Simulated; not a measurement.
A structure relaxed at PBE0-D4/def2-TZVP, charge 0, multiplicity 1:

```
atom   x (Å)   y (Å)   z (Å)
  C1  -1.824   0.200  -0.505
  S2  -0.419   0.659  -1.564
 Ge3   1.207   0.481  -0.114
  N4   1.031  -1.084   0.802
  F5   1.046   1.644   1.173
  H6  -2.646  -0.056  -1.172
  H7  -1.574  -0.661   0.113
  H8  -2.115   1.039   0.124
  H9   2.538   0.802  -0.813
 H10   1.527  -1.105   1.682
 H11   1.229  -1.921   0.274
```

Give its formula and SMILES.

CH6FGeNS, `C[S][GeH]([NH2])[F]`.

Summarise the bond lengths by kind.

1 × C–S 1.818 Å; 3 × C–H 1.089 Å; 1 × Ge–S 2.187 Å; 1 × Ge–N 1.822 Å; 1 × F–Ge 1.742 Å; 1 × Ge–H 1.537 Å; 2 × H–N 1.010 to 1.011 Å.

All numbers were calculated with an electronic-structure code.

Wall-clock time of a run on this molecule (11 atoms): PBE0-D4/def2-TZVP relaxation, 27 s. It ran on one NVIDIA H100 GPU, with 2 threads of AMD EPYC 7R13. The host and GPU were shared, so the time is rough. The program was a development build.
